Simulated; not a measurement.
The cluster Si3C. Total charge 0; quintet. Geometry r2SCAN-D4/def2-TZVP; atoms count from 1.

Cartesian coordinates in Å:
```
Si 0.051 -1.134 1.445
Si -0.423 -0.793 -0.858
Si 0.707 0.919 0.445
C -0.336 1.008 -1.033
```

At PBE0-D4/def2-TZVP a triplet of charge 0 lies 2.04 eV below the quintet, each at its own geometry. The structure comes from a short search, and lower isomers may exist.

(1) Estimate the Mulliken populations from the PBE0/def2-TZVP orbitals of the program.

(2) Where does the spin sit?

(3) And the Mayer bond orders between bonded heavy atoms (over 0.3)?

## Answers

(1) 
```
atom  charge (e)  spin (α − β)
 Si1       -0.11          1.28
 Si2        0.16          0.74
 Si3        0.16          0.74
  C4       -0.21          1.24
```
Mulliken values and Mayer orders depend strongly on the basis.

(2) Summed by element: Si 2.76, C 1.24, of 4 unpaired in all. Largest on single atoms: Si1 1.28, C4 1.24, Si2 0.74.

(3) Si1–Si2 1.04 (2.38 Å); Si1–Si3 1.04 (2.38 Å); Si2–Si3 0.72 (2.43 Å); Si2–C4 1.28 (1.81 Å); Si3–C4 1.28 (1.81 Å).
